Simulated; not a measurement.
Relaxation of GeH6 (start shape: pentagonal pyramidal). Method: PBE-D3(BJ)/def2-TZVP, restricted as run.

Input:
```yaml
crystal:
  periodic: [false, false, false]
  atoms:
    - { symbol: Ge, position_ang: [0.0, 0.0, -0.0692] }
    - { symbol: H, position_ang: [0.0, 0.0, 1.5244] }
    - { symbol: H, position_ang: [1.5782, 0.0, -0.291] }
    - { symbol: H, position_ang: [0.4877, 1.5009, -0.291] }
    - { symbol: H, position_ang: [-1.2768, 0.9276, -0.291] }
    - { symbol: H, position_ang: [-1.2768, -0.9276, -0.291] }
    - { symbol: H, position_ang: [0.4877, -1.5009, -0.291] }
basis:
  gaussian: { orbitals: def2-TZVP }
hamiltonian:
  xc: pbe
  dispersion: d3bj
magnetization:
  spin_polarized: false
relax:
  f_tol: 0.004
  max_steps: 150
  escape_saddle: false
```

Output:

```
[...]
reference -56605.77110062 eV, -2080.2237191782 hartree; 19, 19 occupied and 65, 65 virtual orbitals, 622 factors
relax step  27: F+E_penalty+E_count = -56605.83719040 eV  Δ(F+E_penalty+E_count) = -3.556e-4 eV  max|allowed force component| = 3.190e-2 eV/Å  Δτ_max = 0.0489 Å  (24 SCF iters, accepted)
these checks for a lower state are left out or cut short: starts, cluster_reference, orbital_swaps, neighbouring_geometries, increment
integrals: 0.02 GiB planned
622 factors; their error is unknown
mean field: 0.16 GiB planned
mean field -56605.77093292 eV, -2080.2237130152 hartree, gradient 1.5e-5 eV, S^2 0.000000; 0 other end points of the search recorded, 0 dependent functions left out
the calculation of the forces begins
reference -56605.77097273 eV, -2080.2237144783 hartree; 19, 19 occupied and 65, 65 virtual orbitals, 622 factors
relax step  28: F+E_penalty+E_count = -56605.83751786 eV  Δ(F+E_penalty+E_count) = -3.275e-4 eV  max|allowed force component| = 7.750e-2 eV/Å  Δτ_max = 0.0731 Å  (24 SCF iters, accepted)
these checks for a lower state are left out or cut short: starts, cluster_reference, orbital_swaps, neighbouring_geometries, increment
integrals: 0.02 GiB planned
622 factors; their error is unknown
mean field: 0.16 GiB planned
mean field -56605.77103848 eV, -2080.2237168945 hartree, gradient 1.6e-5 eV, S^2 0.000000; 0 other end points of the search recorded, 0 dependent functions left out
the calculation of the forces begins
reference -56605.77107827 eV, -2080.2237183566 hartree; 19, 19 occupied and 65, 65 virtual orbitals, 622 factors
relax step  29: F+E_penalty+E_count = -56605.83766587 eV  Δ(F+E_penalty+E_count) = -1.480e-4 eV  max|allowed force component| = 5.214e-2 eV/Å  Δτ_max = 0.0163 Å  (24 SCF iters, accepted)
these checks for a lower state are left out or cut short: starts, cluster_reference, orbital_swaps, neighbouring_geometries, increment
integrals: 0.02 GiB planned
622 factors; their error is unknown
mean field: 0.16 GiB planned
mean field -56605.77114893 eV, -2080.2237209534 hartree, gradient 1.6e-5 eV, S^2 0.000000; 0 other end points of the search recorded, 0 dependent functions left out
the calculation of the forces begins
reference -56605.77118867 eV, -2080.2237224138 hartree; 19, 19 occupied and 65, 65 virtual orbitals, 622 factors
relax step  30: F+E_penalty+E_count = -56605.83785477 eV  Δ(F+E_penalty+E_count) = -1.889e-4 eV  max|allowed force component| = 3.015e-2 eV/Å  Δτ_max = 0.0287 Å  (24 SCF iters, accepted)
these checks for a lower state are left out or cut short: starts, cluster_reference, orbital_swaps, neighbouring_geometries, increment
integrals: 0.02 GiB planned
622 factors; their error is unknown
mean field: 0.16 GiB planned
mean field evaluation 320: about -56605.7712 eV, gradient 1.6e-5 eV
mean field -56605.77117414 eV, -2080.2237218798 hartree, gradient 1.6e-5 eV, S^2 0.000000; 0 other end points of the search recorded, 0 dependent functions left out
the calculation of the forces begins
reference -56605.77121385 eV, -2080.2237233391 hartree; 19, 19 occupied and 65, 65 virtual orbitals, 622 factors
relax step  31: F+E_penalty+E_count = -56605.83792293 eV  Δ(F+E_penalty+E_count) = -6.815e-5 eV  max|allowed force component| = 3.181e-2 eV/Å  Δτ_max = 0.0210 Å  (24 SCF iters, accepted)
these checks for a lower state are left out or cut short: starts, cluster_reference, orbital_swaps, neighbouring_geometries, increment
integrals: 0.02 GiB planned
622 factors; their error is unknown
mean field: 0.16 GiB planned
mean field -56605.77120007 eV, -2080.2237228326 hartree, gradient 1.6e-5 eV, S^2 0.000000; 0 other end points of the search recorded, 0 dependent functions left out
the calculation of the forces begins
reference -56605.77123976 eV, -2080.2237242915 hartree; 19, 19 occupied and 65, 65 virtual orbitals, 622 factors
relax step  32: F+E_penalty+E_count = -56605.83795049 eV  Δ(F+E_penalty+E_count) = -2.757e-5 eV  max|allowed force component| = 2.876e-2 eV/Å  Δτ_max = 0.0116 Å  (24 SCF iters, accepted)
these checks for a lower state are left out or cut short: starts, cluster_reference, orbital_swaps, neighbouring_geometries, increment
integrals: 0.02 GiB planned
622 factors; their error is unknown
mean field: 0.16 GiB planned
mean field -56605.77122781 eV, -2080.2237238521 hartree, gradient 1.1e-5 eV, S^2 0.000000; 0 other end points of the search recorded, 0 dependent functions left out
the calculation of the forces begins
reference -56605.77126751 eV, -2080.2237253110 hartree; 19, 19 occupied and 65, 65 virtual orbitals, 622 factors
relax step  33: F+E_penalty+E_count = -56605.83797038 eV  Δ(F+E_penalty+E_count) = -1.989e-5 eV  max|allowed force component| = 2.484e-2 eV/Å  Δτ_max = 0.0114 Å  (19 SCF iters, accepted)
these checks for a lower state are left out or cut short: starts, cluster_reference, orbital_swaps, neighbouring_geometries, increment
integrals: 0.02 GiB planned
622 factors; their error is unknown
mean field: 0.16 GiB planned
mean field -56605.77124617 eV, -2080.2237245268 hartree, gradient 6.3e-5 eV, S^2 0.000000; 0 other end points of the search recorded, 0 dependent functions left out
the calculation of the forces begins
reference -56605.77128586 eV, -2080.2237259855 hartree; 19, 19 occupied and 65, 65 virtual orbitals, 622 factors
relax step  34: F+E_penalty+E_count = -56605.83798870 eV  Δ(F+E_penalty+E_count) = -1.832e-5 eV  max|allowed force component| = 1.496e-2 eV/Å  Δτ_max = 0.0070 Å  (17 SCF iters, accepted)
these checks for a lower state are left out or cut short: starts, cluster_reference, orbital_swaps, neighbouring_geometries, increment
integrals: 0.02 GiB planned
622 factors; their error is unknown
mean field: 0.16 GiB planned
mean field -56605.77124521 eV, -2080.2237244918 hartree, gradient 7.1e-5 eV, S^2 0.000000; 0 other end points of the search recorded, 0 dependent functions left out
the calculation of the forces begins
reference -56605.77128491 eV, -2080.2237259504 hartree; 19, 19 occupied and 65, 65 virtual orbitals, 622 factors
relax step  35: F+E_penalty+E_count = -56605.83799858 eV  Δ(F+E_penalty+E_count) = -9.878e-6 eV  max|allowed force component| = 4.378e-3 eV/Å  Δτ_max = 0.0066 Å  (16 SCF iters, accepted)
these checks for a lower state are left out or cut short: starts, cluster_reference, orbital_swaps, neighbouring_geometries, increment
integrals: 0.02 GiB planned
622 factors; their error is unknown
mean field: 0.16 GiB planned
mean field -56605.77123412 eV, -2080.2237240842 hartree, gradient 1.3e-5 eV, S^2 0.000000; 0 other end points of the search recorded, 0 dependent functions left out
the calculation of the forces begins
reference -56605.77127381 eV, -2080.2237255429 hartree; 19, 19 occupied and 65, 65 virtual orbitals, 622 factors
relax step  36: F+E_penalty+E_count = -56605.83800495 eV  Δ(F+E_penalty+E_count) = -6.372e-6 eV  max|allowed force component| = 1.745e-3 eV/Å  Δτ_max = 0.0096 Å  (19 SCF iters, accepted)
these checks for a lower state are left out or cut short: starts, cluster_reference, orbital_swaps, neighbouring_geometries, increment
integrals: 0.02 GiB planned
622 factors; their error is unknown
mean field: 0.16 GiB planned
mean field -56605.77122914 eV, -2080.2237239012 hartree, gradient 7.1e-5 eV, S^2 0.000000; 0 other end points of the search recorded, 0 dependent functions left out
the calculation of the forces begins
reference -56605.77126884 eV, -2080.2237253600 hartree; 19, 19 occupied and 65, 65 virtual orbitals, 622 factors
relax step  37: F+E_penalty+E_count = -56605.83800698 eV  Δ(F+E_penalty+E_count) = -2.031e-6 eV  max|allowed force component| = 2.851e-3 eV/Å  Δτ_max = 0.0053 Å  (17 SCF iters, accepted)
integrals: 0.02 GiB planned
622 factors; their error is unknown
mean field: 0.16 GiB planned
mean field evaluation 352: about -56605.7881 eV, gradient 5.6e-2 eV
mean field -56605.77122914 eV, -2080.2237239012 hartree, gradient 7.1e-5 eV, S^2 0.000000; 1 other end points of the search recorded, 0 dependent functions left out
the calculation of the forces begins
reference -56605.77126884 eV, -2080.2237253600 hartree; 19, 19 occupied and 65, 65 virtual orbitals, 622 factors
Total energy: -56605.83804668 eV, -2080.2261794003 hartree
Atom 0 at     0.315095    -0.937711     0.179265 Å, force    -0.000567    -0.000194    -0.000103 eV/Å
Atom 1 at     0.063331    -0.239671     1.532655 Å, force     0.000148     0.000050     0.000187 eV/Å
Atom 2 at     1.363653    -0.138654    -0.623926 Å, force     0.000205     0.000321    -0.000327 eV/Å
Atom 3 at    -0.455555     2.398916    -0.613792 Å, force    -0.002851    -0.000520     0.001447 eV/Å
Atom 4 at    -1.121258     2.289148    -0.281362 Å, force     0.002748     0.000562    -0.001390 eV/Å
Atom 5 at    -1.003869    -1.002899    -0.619809 Å, force     0.000336     0.000087    -0.000088 eV/Å
Atom 6 at     0.838602    -2.369128     0.427169 Å, force    -0.000018    -0.000307     0.000275 eV/Å
Dipole moment:    -0.004689     0.010759    -0.001492 e Å
```

Vibrations at the relaxed geometry, end of the output:

```
Atom 0 at     0.315095    -0.937711     0.179265 Å, force    -0.000560    -0.000244    -0.000242 eV/Å
Atom 1 at     0.063331    -0.239672     1.532655 Å, force     0.000128     0.000066     0.000246 eV/Å
Atom 2 at     1.363653    -0.138654    -0.623926 Å, force     0.000203     0.000340    -0.000299 eV/Å
Atom 3 at    -0.455555     2.398916    -0.613792 Å, force    -0.002849    -0.000499     0.001433 eV/Å
Atom 4 at    -1.121258     2.289148    -0.281362 Å, force     0.002754     0.000570    -0.001391 eV/Å
Atom 5 at    -1.003869    -1.002899    -0.619809 Å, force     0.000347     0.000077    -0.000036 eV/Å
Atom 6 at     0.838602    -2.369128     0.427169 Å, force    -0.000023    -0.000311     0.000290 eV/Å
Dipole moment:    -0.004688     0.010755    -0.001490 e Å
Vibrations: 47.87 70.49 81.20 115.46 129.10 785.92 786.97 787.09 892.36 892.74 2096.97 2111.02 2112.39 2113.34 4314.01 cm⁻¹, zero-point energy 1.074753 eV
```

Outcome: it ends as a complex of GeH4 + H2 (closest contact H3···H4 3.1 Å), SMILES [GeH4].[H][H]; minimum of the loosely bound pieces. Distances between the pieces and their soft modes are only loosely converged. Bonds are judged by distance (1.2 times the sum of covalent radii, 1.32 for bridging hydrogen, 1.5 where pieces are held stiffly; atoms across a flat four-ring of two O, N, S or halogen bridges, and doubly bridged s-block atoms, are not joined). Atom labels in these lines count from 1, the log counts from 0.
